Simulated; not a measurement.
Input (SVWN5/def2-TZVPD):

Input:
```yaml
crystal:
  periodic: [false, false, false]
  atoms:
    - {symbol: Pb, position_ang: [0.00000000, 0.00000000, 0.00000000]}
basis:
  gaussian:
    orbitals: def2-TZVPD
hamiltonian:
  xc: {name: SVWN5}
total_charge: 1
magnetization: {spin_polarized: true, initial_magnetization: 1}
scf: {lower_state_search: full}
```

End of the output:

```
integrals: 0.01 GiB planned
370 factors; their error is unknown
mean field: 0.12 GiB planned
mean field evaluation 1: about -5232.6519 eV, gradient 7.4e0 eV
mean field evaluation 2: about -5232.7123 eV, gradient 7.7e0 eV
mean field evaluation 4: about -5232.8823 eV, gradient 2.1e0 eV
mean field evaluation 8: about -5232.8825 eV, gradient 2.1e0 eV
mean field evaluation 16: about -5232.8317 eV, gradient 3.7e0 eV
mean field evaluation 32: about -5232.6759 eV, gradient 5.6e0 eV
mean field evaluation 64: about -5221.0801 eV, gradient 1.5e1 eV
mean field evaluation 96: about -5232.8794 eV, gradient 2.2e0 eV
mean field -5232.89529120 eV, -192.3053549677 hartree, gradient 5.4e-5 eV, S^2 0.750519; 9 other end points of the search recorded, 0 dependent functions left out
reference -5232.89532179 eV, -192.3053560918 hartree; 11, 10 occupied and 45, 46 virtual orbitals, 370 factors
Total energy: -5232.89532179 eV, -192.3053560918 hartree
```
